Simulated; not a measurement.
The numbers below are computed, except where a source is named.
Q: These are the eigenvalues of the occupied orbitals of an atom or ion with whole-number occupations (eV). Level of theory: scalar-relativistic Kohn-Sham, r2SCAN, spin-polarised, spherical densities, finite nucleus; meta-GGA in the generalised Kohn-Sham scheme; Fermi nuclear charge, rms radius of each element as measured or else 0.836 A^(1/3) + 0.57 fm (a radial shooting solver on a logarithmic mesh with Libxc functionals).

orbital  eigenvalue
1s up     -116655.8
1s down   -116653.4
2s up     -24656.81
2s down   -24656.22
2p up     -21168.34
2p down   -21166.87
3s up     -8711.647
3s down   -8710.349
3p up     -7724.826
3p down   -7723.186
3d up     -6889.364
3d down   -6887.605
4s up     -4287.402
4s down   -4275.178
4p up     -3914.142

Which element is it, and in what charge state? The configuration may be excited. Open shells, if any, are filled with parallel spins first.

A: Z = 91, protactinium, charge +60: Pa60+ in [Ar] 3d10 4s2 4p1. The list shows which subshells hold electrons but not how many an open one holds; the 1s level, -4287 hartree, gives Z - s = 92.6 by -(Z - s)^2/2, which with screening and relativity narrows Z to a few neighbours, and the depths of the outer levels then fix element, charge and occupations together.

Timing: the run behind this took 0.15 s of wall time on one thread (processor not recorded).
